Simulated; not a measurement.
I₃Si, charge +1, singlet, geometry from GFN2-xTB (a state made from the parent by changing its charge) (all electrons, no relativity). Base run: R2SCAN/STO-3G.

The program was given this input:
Input:
```yaml
crystal:
  periodic: [false, false, false]
  atoms:
    - {symbol: I, position_ang: [-1.99594826, -1.35889980, 0.00189587]}
    - {symbol: Si, position_ang: [0.00000000, 0.00000000, -0.00000000]}
    - {symbol: I, position_ang: [2.17379142, -1.04770570, -0.08582139]}
    - {symbol: I, position_ang: [-0.17784317, 2.40660550, 0.08392551]}
basis:
  gaussian:
    orbitals: STO-3G
hamiltonian:
  xc: r2scan
total_charge: 1
```

The base run was repeated with changes; each row names its change, and settings that it needs were set with it.

| change | ΔE vs base (mEh) |
|---|---|
| base | 0.000 |
| nuclear_model = gaussian | 189.0 |
| lower_state_search = light | 0.000 |
| final_grid = 6, 12, 29 | 11.460 |
| lower_state_search = off | 0.000 |
| point_charge = charge:0.5 position_ang:-0.0298, -5.2466, 1.338 | 47.379 |
| final_grid = 14, 28, 59 | -0.218 |
| final_grid = 4, 8, 17 | -6.981 |
| forces = on | 0.000 |
| point_charge = charge:-1.0 position_ang:-2.0304, -4.9967, 0.4784 | -102.5 |
